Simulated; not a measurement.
Isomers of CH6O2Si2, relaxed with PBE0-D4/def2-TZVP; electronic energies, one conformer each and not always the lowest. Functionals use def2-TZVPP; CBS adds triple-zeta CCSD(T) − MP2 to the MP2 limit of def2-TZVPP and def2-QZVPP.

Question: Order them by energy at frozen-core CCSD(T)/CBS, lowest first. (An estimate is asked.)
A. `[SiH3]C1O[SiH2]O1`
B. `C1O[SiH2]O[SiH2]1`
C. `O=C([SiH3])O[SiH3]`
D. `O[SiH]1C[SiH2]O1`

Answer: D (0.0 kJ/mol), B (74.1 kJ/mol), A (318.3 kJ/mol), C (324.0 kJ/mol).

Question: How do HF/CBS(def2), ωB97M-V, B3LYP-D4, PBE-D4 place them (kJ/mol, against `O[SiH]1C[SiH2]O1`)? (Estimate.)

Answer: The calculation gave: 
| isomer | HF/CBS(def2) | ωB97M-V | B3LYP-D4 | PBE-D4 |
| --- | --- | --- | --- | --- |
| `[SiH3]C1O[SiH2]O1` | 303.2 | 313.7 | 303.6 | 300.3 |
| `C1O[SiH2]O[SiH2]1` | 50.8 | 74.1 | 63.5 | 75.5 |
| `O=C([SiH3])O[SiH3]` | 295.0 | 316.5 | 291.0 | 287.9 |

B3LYP here is the variant with VWN-RPA as its local correlation; programs differ in this.

Wall times of runs on species here (11 atoms): PBE-D4/def2-TZVPP single point (4 runs), 2.1 to 2.5 s each; PBE0-D4/def2-TZVP vibrational analysis, 2.5 min. They ran on 4 threads of various Arm Neoverse and Intel Xeon processors (where recorded). Some hosts were shared, and the program was a development build.
